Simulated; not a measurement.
The numbers below are computed, except where a source is named.
Bk25+, 72 electrons, occupied as [Kr] 4d10 4f14 5p6 5d4 6d2 (not the ground configuration).

Code: a radial shooting solver on a logarithmic mesh with Libxc functionals. Model: Dirac Kohn-Sham, PBE, spin-unpolarised, spherical densities, finite nucleus; open shells are shared between the two j in proportion to 2j + 1; Fermi nuclear charge, rms radius 5.82 fm (estimated from 0.836 A^(1/3) + 0.57 fm).

Energy parts (eV):
total: -868549.03
kinetic: 1096390.79
electron-nucleus: -2222946.86
Hartree: 271621.31
exchange-correlation: -13614.27

Orbitals (lengths in bohr, moments of r in powers of bohr; r(max) is where P^2 peaks):
\begin{tabular}{lrrrrrr}
orbital & occ. & eigenvalue (eV) & <r^2> & <r> & r(max) & small-component weight \\ \hline
1s1/2 & 2 & -132391.3 & 0.0002249 & 0.01260 & 0.007361 & 1.44e-01 \\
2s1/2 & 2 & -25790.41 & 0.003281 & 0.05202 & 0.04471 & 3.44e-02 \\
2p1/2 & 2 & -24971.97 & 0.002229 & 0.04176 & 0.03138 & 3.46e-02 \\
2p3/2 & 4 & -19974.48 & 0.003387 & 0.05269 & 0.04098 & 2.86e-02 \\
3s1/2 & 2 & -7119.244 & 0.02124 & 0.1357 & 0.1265 & 1.19e-02 \\
3p1/2 & 2 & -6738.799 & 0.01894 & 0.1270 & 0.1166 & 1.19e-02 \\
3p3/2 & 4 & -5569.443 & 0.02497 & 0.1465 & 0.1355 & 1.01e-02 \\
3d3/2 & 4 & -4966.640 & 0.01860 & 0.1259 & 0.1038 & 1.00e-02 \\
3d5/2 & 6 & -4736.628 & 0.02019 & 0.1316 & 0.1087 & 9.58e-03 \\
4s1/2 & 2 & -2348.692 & 0.09662 & 0.2923 & 0.2802 & 4.45e-03 \\
4p1/2 & 2 & -2172.743 & 0.09547 & 0.2894 & 0.2754 & 4.36e-03 \\
4p3/2 & 4 & -1855.974 & 0.1209 & 0.3263 & 0.3111 & 3.68e-03 \\
4d3/2 & 4 & -1576.282 & 0.1178 & 0.3200 & 0.2977 & 3.48e-03 \\
4d5/2 & 6 & -1518.603 & 0.1255 & 0.3306 & 0.3076 & 3.32e-03 \\
4f5/2 & 6 & -1151.250 & 0.1132 & 0.3126 & 0.2572 & 2.99e-03 \\
4f7/2 & 8 & -1135.273 & 0.1167 & 0.3175 & 0.2615 & 2.93e-03 \\
5s1/2 & 0 & -994.7660 & 0.3671 & 0.5738 & 0.5618 & 1.68e-03 \\
5p1/2 & 2 & -919.8385 & 0.3842 & 0.5860 & 0.5713 & 1.61e-03 \\
5p3/2 & 4 & -826.0194 & 0.4655 & 0.6455 & 0.6333 & 1.40e-03 \\
5d3/2 & 1.6 & -710.0746 & 0.5132 & 0.6755 & 0.6571 & 1.26e-03 \\
5d5/2 & 2.4 & -693.5213 & 0.5377 & 0.6917 & 0.6741 & 1.22e-03 \\
5f5/2 & 0 & -552.7601 & 0.6285 & 0.7442 & 0.7130 & 1.01e-03 \\
5f7/2 & 0 & -548.5884 & 0.6398 & 0.7510 & 0.7204 & 9.98e-04 \\
6p1/2 & 0 & -506.4863 & 1.166 & 1.024 & 1.042 & 7.63e-04 \\
6p3/2 & 0 & -468.7722 & 1.357 & 1.105 & 1.132 & 6.90e-04 \\
6d3/2 & 0.8 & -415.0568 & 1.538 & 1.173 & 1.205 & 6.28e-04 \\
6d5/2 & 1.2 & -408.1171 & 1.592 & 1.194 & 1.228 & 6.13e-04 \\
7d3/2 & 0 & -275.4953 & 3.543 & 1.781 & 1.910 & 3.88e-04 \\
7d5/2 & 0 & -271.7527 & 3.641 & 1.806 & 1.939 & 3.81e-04 \\
\end{tabular}

The highest occupied level is 6d5/2 at -408.12 eV. The configuration is held as typed, so some empty levels lie below it. Summed over all electrons, <r^2> = 11.99 bohr^2, which gives a Langevin (diamagnetic) susceptibility term of -9.49 x 10^-6 cm^3/mol.

The run behind this took 0.14 s of wall time on one thread (processor not recorded).
